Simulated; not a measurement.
Question: These are the eigenvalues of the occupied orbitals of an atom or ion with whole-number occupations (eV). All-electron calculation, scalar-relativistic Kohn-Sham, r2SCAN, spin-polarised, spherical densities, finite nucleus; meta-GGA in the generalised Kohn-Sham scheme; Fermi nuclear charge, rms radius of each element as measured or else 0.836 A^(1/3) + 0.57 fm. Program: a radial shooting solver on a logarithmic mesh with Libxc functionals.

1s down: -146390.5
1s up: -146390.5
2s up: -28465.51
2s down: -28465.45
2p up: -22773.95
2p down: -22773.89
3s up: -7430.764
3s down: -7430.073
3p up: -5879.573
3p down: -5878.827
3d up: -4720.601
3d down: -4720.002
4s up: -2019.102
4s down: -2018.766
4p up: -1513.079
4p down: -1512.885
4d up: -1069.200
4d down: -1068.934
4f up: -624.0852
4f down: -623.4984
5s up: -487.2171
5s down: -485.3124
5p up: -325.5628
5p down: -323.0264
5d up: -172.2178
5d down: -169.3284
6s up: -87.2915
6s down: -84.9055
6p up: -48.2404
6p down: -45.9910
5f up: -31.2877
5f down: -28.4007
6d up: -16.6289

Which element is it, and in what charge state? The configuration may be excited. Open shells, if any, are filled with parallel spins first.

Answer: Z = 101, mendelevium, charge +2: Md2+ in [Rn] 5f11 6d2. The list shows which subshells hold electrons but not how many an open one holds; the 1s level, -5379.8 hartree, gives Z - s = 103.7 by -(Z - s)^2/2, which with screening and relativity narrows Z to a few neighbours, and the depths of the outer levels then fix element, charge and occupations together.

The calculation behind this took 0.33 s (wall time) on one thread (processor not recorded).
